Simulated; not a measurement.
Reaction (redistribution): `P[SeH]` + `C#CO[SiH2]F` → `F[SiH2]OP` + `C#C[SeH]`

Computed with an electronic-structure code on PBE0-D4/def2-TZVP structures; ΔE is electronic, products minus reactants. CBS: MP2 limit from def2 TZ/QZ plus the TZ coupled-cluster correction, frozen cores. DFT in def2-TZVPP. For Se outer-core shells are correlated without core-valence functions, which leaves a few kJ/mol of doubt a bond. Scalar relativity is left out up to krypton. One conformer a species, not always the lowest.

`P[SeH]`:

Z-matrix (Å, degrees):
```
P
Se 1 2.263
H 1 1.419 2 96.7
H 1 1.419 2 96.7 3 -93.8
H 2 1.468 1 92.8 3 -133.1
```

`C#CO[SiH2]F`:

Cartesian coordinates in Å:
```
C -0.012 2.087 -0.944
C 0.270 1.205 -0.183
O 0.582 0.261 0.645
Si -0.052 -1.274 0.499
F 0.596 -2.072 1.701
H -0.252 2.879 -1.610
H 0.383 -1.866 -0.780
H -1.515 -1.221 0.672
```

`F[SiH2]OP`:

```xyz
8

F     2.082    0.717    0.532
Si    0.520    1.025    0.591
O    -0.269    0.068   -0.467
P    -0.749   -1.506   -0.307
H     0.074    0.752    1.975
H     0.312    2.418    0.154
H    -1.943   -1.416   -1.077
H    -0.026   -2.059   -1.402
```

`C#C[SeH]`:

Cartesian coordinates in Å:
```
C -0.857 0.331 0.927
C 0.052 0.187 0.153
Se 1.498 0.082 -0.953
H -1.667 0.450 1.608
H 0.973 -1.049 -1.735
```

```tsv
species	ωB97X-V energy (Eh)
`P[SeH]`	-2744.44758
`C#CO[SiH2]F`	-542.57493
`F[SiH2]OP`	-808.36940
`C#C[SeH]`	-2478.66366
```

(1) Work out ΔE.

(2) What do rigid-rotor, harmonic-oscillator terms from PBE0-D4/def2-TZVP frequencies (298.15 K, 1 bar) make of the CCSD(T)/CBS value? (Estimate.)

Largest T1 diagnostic among the species: 0.013.

## Answers

(1) ΔE = (-808.36940) + (-2478.66366) − (-2744.44758) − (-542.57493) = -0.01055 Eh = -27.7 kJ/mol. CCSD(T)/CBS gives -33.0 kJ/mol.

(2) The program gave: ΔZPE = -0.7 kJ/mol, ΔH = -33.5 kJ/mol, ΔS = -1 J/(mol·K), ΔG = -33.4 kJ/mol. Modes under 50 cm⁻¹ make the entropy rough.

From BLYP to BHLYP (50 % exact exchange), in def2-TZVPP and without D4, ΔE moves by −4.4 kJ/mol. In def2-TZVPP, CCSD(T) changes the Hartree–Fock value by −3.5 kJ/mol (the triples alone add +0.3 kJ/mol) and MP2 changes it by −6.7 kJ/mol. At CCSD(T), def2-SVP lies +15.3 kJ/mol from the extrapolated value and def2-TZVPP −3.1 kJ/mol.

Wall-clock times of runs on species here (5 to 8 atoms): PBE0-D4/def2-TZVPP single point (4 runs), 1.5 to 11 s each; CCSD(T)/def2-SVP single point (4 runs), 1.2 to 17 s each; wB97X-V/def2-TZVPP single point (4 runs), 3.7 to 36 s each; PBE0-D4/def2-TZVP relaxation (4 runs), 9 s to 2.6 min each; CCSD(T)/def2-TZVPP single point (4 runs), 10 s to 3.1 min each; PBE0-D4/def2-TZVP vibrational analysis (4 runs), 38 s to 4.3 min each. They ran on 2 threads of various AMD EPYC, Arm Neoverse and Intel Xeon processors. The hosts were shared, and the program was a development build.
